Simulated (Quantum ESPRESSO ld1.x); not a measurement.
Species: Po+. Configuration: [Xe] 4f14 5d10 6s1 6p4 (not the ground configuration). All-electron calculation, Dirac Kohn-Sham, LDA (Slater exchange, VWN5 correlation), spin-unpolarised, spherical densities, point nucleus; open shells fill j = l - 1/2 first. Program: ld1.x of Quantum ESPRESSO 7.5.

Spin-orbit splittings of the eigenvalues, e(l+1/2) - e(l-1/2), with zeta = 2 splitting/(2l+1) and mean radii in bohr:

shell,occ.,splitting (eV),zeta (eV),<r> j=l-1/2,<r> j=l+1/2
2p,6,2454,1636,0.05293,0.06210
3p,6,551.4,367.6,0.1588,0.1755
3d,10,116.5,46.59,0.1521,0.1572
4p,6,137.0,91.36,0.3705,0.4056
4d,10,25.57,10.23,0.4081,0.4192
4f,14,5.981,1.709,0.4262,0.4322
5p,6,27.42,18.28,0.8582,0.9463
5d,10,3.488,1.395,1.149,1.188
6p,4,2.963,1.976,2.375,2.676

The calculation behind this took 1.5 s on one thread (processor not recorded).
